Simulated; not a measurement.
V III, 21 electrons, occupied as [Ne] 3s2 3p5 3d3 4p1 (not the ground configuration).

Method: Dirac Kohn-Sham, exchange-only PBE, spin-unpolarised, spherical densities, finite nucleus; open shells fill j = l - 1/2 first; Fermi nuclear charge, rms radius 3.6002 fm; computed with a radial shooting solver on a logarithmic mesh with Libxc functionals.

Energy parts (Ry):
| part | energy |
|---|---|
| total | -1890.98686 |
| kinetic | 1913.04480 |
| electron-nucleus | -4469.16493 |
| Hartree | 751.94353 |
| exchange | -86.81025 |

Orbitals (lengths in bohr, moments of r in powers of bohr; <r^-3> diverges for s and p1/2; r(max) is where P^2 peaks):
orbital  occ.  eigenvalue (Ry)      <r>   r(max)  <r^-3>
1s1/2       2        -396.3693  0.06643  0.04349       -
2s1/2       2        -46.20923   0.3080   0.2555       -
2p1/2       2        -39.27123   0.2720   0.2063       -
2p3/2       4        -38.74797   0.2747   0.2086   305.5
3s1/2       2         -6.92246   0.9364   0.8149       -
3p1/2       2         -5.02195   0.9884   0.8327       -
3p3/2       3         -4.95787   0.9961   0.8390   37.65
3d3/2       3         -2.02791    1.199   0.8498   3.217
3d5/2       0         -2.02177    1.202   0.8517   3.178
4p1/2       1         -1.09508    3.112    2.722       -
4p3/2       0         -1.08818    3.130    2.740   4.069

The highest occupied level is 4p1/2 at -14.899 eV. The configuration is held as typed, so some empty levels lie below it. The electron density at the nucleus is 9888 e/bohr^3. Summed over all electrons, <r^2> = 25.02 bohr^2, which gives a Langevin (diamagnetic) susceptibility term of -19.8 x 10^-6 cm^3/mol. The density falls to 0.001 e/bohr^3 at r = 4.07 bohr.

Run time: the calculation behind this needed 0.1 s (wall time) on one thread (processor not recorded).
